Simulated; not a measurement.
Values are calculated unless marked as measured or tabulated.
Dispersion coefficients C6 (hartree bohr^6) between ground-configuration atoms and ions, from the Casimir-Polder integral (3/pi) of alpha_A(iw) alpha_B(iw). Level of theory: non-relativistic Kohn-Sham, LB94 model potential, spin-unpolarised, spherical densities, point nucleus (a radial shooting solver on a logarithmic mesh with Libxc functionals). Response by self-consistent Sternheimer equations with the Hartree and adiabatic LDA kernel. For heavy and open-shell atoms this level of theory can miss by tens of per cent.

C6,Rb,Eu,Se,Zr,At,Be+
Rb,1871,,,,,
Eu,2130,2473,,,,
Se,496.0,608.8,202.0,,,
Zr,1464,1732,462.2,1242,,
At,763.5,936.6,309.4,710.0,474.2,
Be+,289.8,341.7,88.44,243.4,135.8,47.91

Static polarisabilities (bohr^3): Rb ([Kr] 5s1) 167.3, Eu ([Xe] 4f7 6s2) 163.4, Se ([Ar] 3d10 4s2 4p4) 24.88, Zr ([Kr] 4d2 5s2) 98.35, At ([Hg] 6p5) 38.52, Be+ ([He] 2s1) 19.93. The combination rule 2 Ca Cb / ((alpha_b/alpha_a) Ca + (alpha_a/alpha_b) Cb) gives 904.2 for At-Eu, against 936.6 from the integral.

Timing: 6 timed runs behind this needed 0.08 to 0.92 s of wall time each (median 0.51 s), on one thread (processor not recorded).
